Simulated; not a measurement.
`BC([SiH3])BCl` + `C=CB(C)Cl` → `C=CB(C)BCl` + `BC([SiH3])Cl`  (redistribution)

Program: an electronic-structure code. Geometries: PBE0-D4/def2-TZVP. ΔE: electronic, gas phase. CCSD(T)/CBS is the MP2 limit (def2-TZVPP, def2-QZVPP) plus CCSD(T) − MP2 in def2-TZVPP, frozen cores. Functionals use def2-TZVPP. B3LYP here is the variant with VWN-RPA as its local correlation; programs differ in this. Each species was taken in one conformer, which may not be the lowest.

```json
{"level": "PBE-D4", "ΔE (kcal/mol)": "54.8", "difference from CCSD(T)/CBS": "-1.3"}
{"level": "PBE0-D4", "ΔE (kcal/mol)": "56.2", "difference from CCSD(T)/CBS": "0.1"}
{"level": "ωB97M-V", "ΔE (kcal/mol)": "56.9", "difference from CCSD(T)/CBS": "0.8"}
{"level": "B2PLYP", "ΔE (kcal/mol)": "55.5", "difference from CCSD(T)/CBS": "-0.6"}
{"level": "r2SCAN", "ΔE (kcal/mol)": "57.2", "difference from CCSD(T)/CBS": "1.1"}
{"level": "PBE0", "ΔE (kcal/mol)": "56.0", "difference from CCSD(T)/CBS": "-0.1"}
{"level": "B3LYP", "ΔE (kcal/mol)": "53.4", "difference from CCSD(T)/CBS": "-2.7"}
{"level": "HF/def2-TZVPP", "ΔE (kcal/mol)": "53.4", "difference from CCSD(T)/CBS": "-2.7"}
{"level": "MP2/def2-TZVPP", "ΔE (kcal/mol)": "59.5", "difference from CCSD(T)/CBS": "3.4"}
{"level": "CCSD/def2-TZVPP", "ΔE (kcal/mol)": "55.9", "difference from CCSD(T)/CBS": "-0.2"}
{"level": "CCSD(T)/def2-TZVPP", "ΔE (kcal/mol)": "56.4", "difference from CCSD(T)/CBS": "0.3"}
{"level": "HF/def2-QZVPP", "ΔE (kcal/mol)": "53.3", "difference from CCSD(T)/CBS": "-2.8"}
{"level": "SCS-MP2/def2-QZVPP", "ΔE (kcal/mol)": "56.6", "difference from CCSD(T)/CBS": "0.5"}
{"level": "HF/CBS(def2)", "ΔE (kcal/mol)": "53.3", "difference from CCSD(T)/CBS": "-2.8"}
{"level": "MP2/CBS(def2)", "ΔE (kcal/mol)": "59.1", "difference from CCSD(T)/CBS": "3.0"}
{"level": "CCSD/CBS(def2)", "ΔE (kcal/mol)": "55.5", "difference from CCSD(T)/CBS": "-0.6"}
{"level": "CCSD(T)/CBS", "ΔE (kcal/mol)": "56.1", "difference from CCSD(T)/CBS": "0"}
```

Largest T1 diagnostic among the species: 0.012.

From PBE to PBE0 (25 % exact exchange), in def2-TZVPP and without D4, ΔE moves by +1.4 kcal/mol. In def2-TZVPP, CCSD(T) changes the Hartree–Fock value by +3.1 kcal/mol (the triples alone add +0.6 kcal/mol) and MP2 changes it by +6.1 kcal/mol.

CCSD(T)/CBS has its own doubt, a few kJ/mol and more with outer-core shells, so smaller differences from it don't rank the levels.

Wall times of runs on species here (10 to 13 atoms): PBE-D4/def2-TZVPP single point (4 runs), 2.1 to 5 s each; PBE0-D4/def2-TZVPP single point (4 runs), 2.3 to 7.5 s each; wB97M-V/def2-TZVPP single point (4 runs), 9.5 to 25 s each; MP2/def2-QZVPP single point (4 runs), 28 to 49 s each; CCSD(T)/def2-TZVPP single point (4 runs), 1.8 to 14 min each; PBE0-D4/def2-TZVP vibrational analysis (2 runs), 2 to 4.4 min each. They ran on 2 to 4 threads of various Arm Neoverse and Intel Xeon processors. The hosts were shared, so the times are rough. The program was a development build.
